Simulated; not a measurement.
Values are calculated unless marked as measured or tabulated.
All-electron atom: Mt in [Rn] 5f14 6d6.5 7s2 7d0.5 (fractional occupations, a model configuration).

Code: a radial shooting solver on a logarithmic mesh with Libxc functionals. Model: scalar-relativistic Kohn-Sham, SCAN, spin-polarised, spherical densities, finite nucleus; open shells are filled with parallel spins first (spin-orbit coupling, left out, can overturn this in heavy ions); meta-GGA in the generalised Kohn-Sham scheme; Fermi nuclear charge, rms radius 6.02 fm (estimated from 0.836 A^(1/3) + 0.57 fm).

Energy parts (hartree):
total: -43595.7665
kinetic: 56392.6067
electron-nucleus: -115000.1421
Hartree: 15660.4342
exchange-correlation: -648.6653

Orbitals (lengths in bohr, moments of r in powers of bohr; r(90%) holds 90 % of the orbital's charge):
| orbital | occ. | eigenvalue (hartree) | <r^2> | r(90%) | <r^4> |
|---|---|---|---|---|---|
| 1s up | 1 | -6565.140 | 0.0001548 | 0.0196 | 7.407e-08 |
| 1s down | 1 | -6565.140 | 0.0001548 | 0.0196 | 7.407e-08 |
| 2s up | 1 | -1320.296 | 0.002257 | 0.0685 | 9.178e-06 |
| 2s down | 1 | -1320.294 | 0.002257 | 0.0685 | 9.178e-06 |
| 2p up | 3 | -1011.040 | 0.002285 | 0.0708 | 0.00001057 |
| 2p down | 3 | -1011.037 | 0.002285 | 0.0708 | 0.00001057 |
| 3s up | 1 | -351.7476 | 0.01462 | 0.166 | 0.0003251 |
| 3s down | 1 | -351.7464 | 0.01462 | 0.166 | 0.0003251 |
| 3p up | 3 | -268.6937 | 0.01720 | 0.182 | 0.0004640 |
| 3p down | 3 | -268.6922 | 0.01720 | 0.182 | 0.0004639 |
| 3d up | 5 | -215.1046 | 0.01465 | 0.173 | 0.0003725 |
| 3d down | 5 | -215.1020 | 0.01465 | 0.173 | 0.0003725 |
| 4s up | 1 | -99.16647 | 0.06550 | 0.344 | 0.006107 |
| 4s down | 1 | -99.16212 | 0.06550 | 0.344 | 0.006108 |
| 4p up | 3 | -72.21704 | 0.08154 | 0.386 | 0.009608 |
| 4p down | 3 | -72.21395 | 0.08154 | 0.386 | 0.009607 |
| 4d up | 5 | -51.71677 | 0.08808 | 0.407 | 0.01174 |
| 4d down | 5 | -51.71293 | 0.08807 | 0.407 | 0.01174 |
| 4f up | 7 | -32.29261 | 0.08047 | 0.402 | 0.01095 |
| 4f down | 7 | -32.28857 | 0.08046 | 0.402 | 0.01095 |
| 5s up | 1 | -24.96615 | 0.2569 | 0.674 | 0.09135 |
| 5s down | 1 | -24.95386 | 0.2570 | 0.674 | 0.09142 |
| 5p up | 3 | -16.12259 | 0.3396 | 0.778 | 0.1621 |
| 5p down | 3 | -16.11430 | 0.3396 | 0.778 | 0.1621 |
| 5d up | 5 | -8.74981 | 0.4407 | 0.899 | 0.2858 |
| 5d down | 5 | -8.74258 | 0.4402 | 0.898 | 0.2847 |
| 6s up | 1 | -4.24830 | 1.126 | 1.42 | 1.789 |
| 6s down | 1 | -4.20756 | 1.124 | 1.42 | 1.791 |
| 6p up | 3 | -2.03005 | 1.789 | 1.81 | 4.701 |
| 5f up | 7 | -1.99970 | 0.7062 | 1.18 | 0.8723 |
| 5f down | 7 | -1.98186 | 0.6992 | 1.17 | 0.8533 |
| 6p down | 3 | -1.97860 | 1.803 | 1.82 | 4.823 |
| 7s up | 1 | -0.43573 | 7.540 | 3.75 | 86.01 |
| 7s down | 1 | -0.40119 | 7.665 | 3.81 | 90.92 |
| 6d up | 5 | -0.38121 | 4.245 | 2.91 | 31.94 |
| 6d down | 1.5 | -0.32468 | 4.361 | 2.97 | 34.94 |
| 7d up | 0.5 | -0.01573 | 296.8 | 23.5 | 127200 |

The highest occupied level is 7d up at -0.428 eV. The density falls to 0.001 e/bohr^3 at r = 4.36 bohr. The spin density at the nucleus is -136.0 e/bohr^3 (1s -1.8, 2s -2.4, 3s 1.6, 4s 13.3, 5s 7.3, 6s -102.3, 7s -51.7). The electron density at the nucleus is 3.073e+07 e/bohr^3 (large components only).

Empty levels of this run are not shown, since the potential may be unsettled where no density lies.

Run time: the run behind this needed 0.44 s (wall time) on one thread (processor not recorded).
